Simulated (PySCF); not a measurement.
C₇H₇ (SMILES [CH]1C2C=CC1C=C2), doublet, geometry from GFN2-xTB. Base run: HF/STO-3G (PySCF).

Geometry (Å):
```xyz
14

C     -0.8978     0.1549     0.9750
C      0.4672    -0.4869     0.9464
C      0.1862    -1.4210    -0.2324
C     -0.6115    -0.7662    -1.0709
C     -0.8727     0.6130    -0.4621
C      0.4716     1.3246    -0.4646
C      1.2662     0.6723     0.3707
H     -1.7583    -0.2865     1.4490
H      0.8566    -0.9533     1.8452
H      0.5944    -2.4103    -0.3220
H     -1.0138    -1.0903    -2.0125
H     -1.7192     1.1610    -0.8625
H      0.6895     2.1769    -1.0791
H      2.2957     0.8584     0.6094
```
Charge 0, spin multiplicity 2.
Orbitals are unrestricted.
All else is at PySCF's defaults.
Base energy -265.77256 Eh.

Variants of this job, named by their change:

```
change                                                           ΔE vs base (eV)  <S^2>  SCF cycles  dipole (D)
---------------------------------------------------------------  ---------------  -----  ----------  ----------
base                                                                        0.00  0.762          11        0.28
charge = 1; multiplicity = 3                                                6.37  2.019          16           -
charge = 0; multiplicity = 4                                                5.61  3.793          16        0.72
reference = restricted open-shell                                           0.08  0.750           9        0.29
charge = 1; multiplicity = 1                                                6.10  0.000          12           -
charge = 0; multiplicity = 6; reference = restricted open-shell             7.27  8.750          10        0.23
charge = 1; multiplicity = 3; reference = restricted open-shell             6.50  2.000          14           -
charge = 0; multiplicity = 6                                                6.63  8.839          11        0.21
charge = 2; multiplicity = 2; reference = restricted open-shell            18.47  0.750          13           -
charge = 2; multiplicity = 2                                               18.42  0.761          18           -
charge = -1; multiplicity = 1                                               6.83  0.000           9           -
```

Open shells are given as the SCF converged; they aren't shown to be the lowest states, and a large step between rows can be another state.

All states are at the same geometry, so the differences are vertical. Another spin state of an ion may lie lower. Anions depend strongly on diffuse functions, and one that lies above the neutral species isn't bound at this level. A row whose <S^2> is well above S(S+1) is a mixture of spin states.
